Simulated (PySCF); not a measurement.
Method used: core-valence-separated Tamm–Dancoff BHandHLYP/aug-pcX-1 (pcseg-1 on H, def2-SVPD on Si) in PySCF, non-relativistic, gas phase, PBE0-D3(BJ)/def2-SVP geometry. Absolute energies from this functional tend to lie a few eV below measured edges; no shift was applied.

Main lines of an unknown, eV (oscillator strength): C K: 285.2 (0.016), 285.5 (0.011), 285.5 (0.023), 285.7 (0.007), 285.9 (0.006); N K: 398.8 (0.007), 399.9 (0.032), 400.5 (0.027), 401.0 (0.015). Listed: the first five lines at most of each edge with a tenth or more of its strongest line's intensity; roots within 0.03 eV on the same or equivalent atoms are summed. Only the lowest roots were sought, and the top ones are left out.

Task: Which candidate gives them?
A. `CN(C)[SiH]1CC1`
B. `CC([SiH2]/C=N\[H])C`
C. `CN[C@@H]1CC[SiH2]1`
D. `C1(CCC1)[SiH2]N`

Result: D. 

- `N[SiH2]C1CCC1`: C K: 285.2 (0.016), 285.5 (0.011), 285.5 (0.023), 285.7 (0.007), 285.9 (0.006); N K: 398.8 (0.007), 399.9 (0.032), 400.5 (0.027), 401.0 (0.015). First C line listed at 285.2 eV, hole on the sp3 carbon bound to silicon; first N line listed at 398.8 eV, hole on the silicon-bound nitrogen.
- `[H]/N=C\[SiH2]C(C)C`: C K: 282.3 (0.063), 285.3 (0.014), 285.4 (0.009), 285.4 (0.008), 285.7 (0.024); N K: 395.6 (0.061), 400.0 (0.021). First C line listed at 282.3 eV, hole on the C=N carbon (1s→π*); first N line listed at 395.6 eV, hole on the C=N nitrogen.
- `CN(C)[SiH]1CC1`: C K: 285.0 (0.052), 285.5 (0.034), 285.7 (0.044), 286.2 (0.023), 286.3 (0.016); N K: 400.0 (0.013), 400.4 (0.002), 401.2 (0.003), 401.4 (0.011), 401.5 (0.008). First C line listed at 285.0 eV, hole on the sp3 carbon bound to silicon; first N line listed at 400.0 eV, hole on the silicon-bound nitrogen.
- `CN[C@@H]1CC[SiH2]1`: C K: 284.9 (0.011), 285.4 (0.021), 285.6 (0.022), 285.7 (0.021), 285.7 (0.014); N K: 399.6 (0.020), 401.0 (0.006), 401.3 (0.006), 401.4 (0.013), 401.6 (0.004). First C line listed at 284.9 eV, hole on the sp3 carbon bound to silicon; first N line listed at 399.6 eV, hole on the secondary amine nitrogen.

One conformer each; other structures than these candidates weren't tested.

Shape of the structure used: `[NH2:1][SiH2:2][CH:3]1[CH2:4][CH2:5][CH2:6]1`: N1–Si2–C3–C4 -65°, H–N1–Si2–C3 -61°, H–N1–Si2–C3 161°.

Run times: 4 timed runs behind this (inputs of 17 atoms) needed 30 to 56 s of wall time each, on one thread of various Arm Neoverse and Intel Xeon processors. The hosts were shared with other jobs.
